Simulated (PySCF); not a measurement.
Metal–ligand bonds in Cd(NH2)1–Y. Gas-phase values, no solvent. One relaxed conformer stands for each flexible species; it need not be the lowest. Multiplicities are imposed; where one is given, others were not computed. Strings in code marks are SMILES.

The HOMO–LUMO gap from two functionals at the same geometries (PBE-D3(BJ)/def2-SVP), both in PySCF: PBE-D3(BJ)/def2-TZVP and TPSSh-D3(BJ)/def2-TZVP. 

```
species                           PBE-D3(BJ)/def2-TZVP (eV)
--------------------------------  -------------------------
Y = F ([Cd(NH2)(F)])                                   3.91
Y = Br ([Cd(NH2)(Br)])                                 3.76
Y = NH2 ([Cd(NH2)2])                                   3.91
Y = N(CH3)2 ([Cd(NH2)(N(CH3)2)])                       2.82
```

Q: What does TPSSh-D3(BJ)/def2-TZVP give for each?

A: 
- Y = F ([Cd(NH2)(F)]): 4.99
- Y = Br ([Cd(NH2)(Br)]): 4.80
- Y = NH2 ([Cd(NH2)2]): 4.93
- Y = N(CH3)2 ([Cd(NH2)(N(CH3)2)]): 3.84
Over these rows, drawn at random from the members with no instability flagged (it was tested for open shells, ions and some series alone), PBE minus TPSSh-D3(BJ): mean -1.04 eV, from -1.08 eV to -1.02 eV.
